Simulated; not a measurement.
Reactions of C3H6B2 (`C#CBBC`).

Computed with an electronic-structure code on PBE0-D4/def2-TZVP structures; ΔE is electronic, products minus reactants. CCSD(T)/CBS adds triple-zeta CCSD(T) − MP2 to the extrapolated MP2 energy (def2 sets, frozen cores). This one scheme is used for every species. DFT in def2-TZVPP. Each species was taken in one conformer, which may not be the lowest.

```tsv
reaction	ωB97M-V (kJ/mol)	LDA (SPW92) (kJ/mol)	CCSD(T)/CBS(def2) (kJ/mol)
`C#CBBC` + H–F → `CBBF` + acetylene	-73	-59	-67
`C#CBBC` + CH₄ → `CBBC` + acetylene	60	65	60
`C#CBBC` + H₂O → `C#CBO` + `BC`	-148	-137	-142
`C#CBBC` + `[F][AlH][F]` → `C#[C][Al]([F])[F]` + `BBC`	1	20	-2
`C#CBBC` + NH₃ → `C#CBN` + `BC`	-148	-143	-144
```

Largest T1 diagnostic: 0.015, for `C#CBO`.

Wall times of runs on species here: PBE0-D4/def2-TZVP vibrational analysis (14 runs), 0.8 s to 7.4 min each. They ran on 2 threads of various AMD EPYC, Arm Neoverse and Intel Xeon processors (where recorded). Some shared hosts; development build.
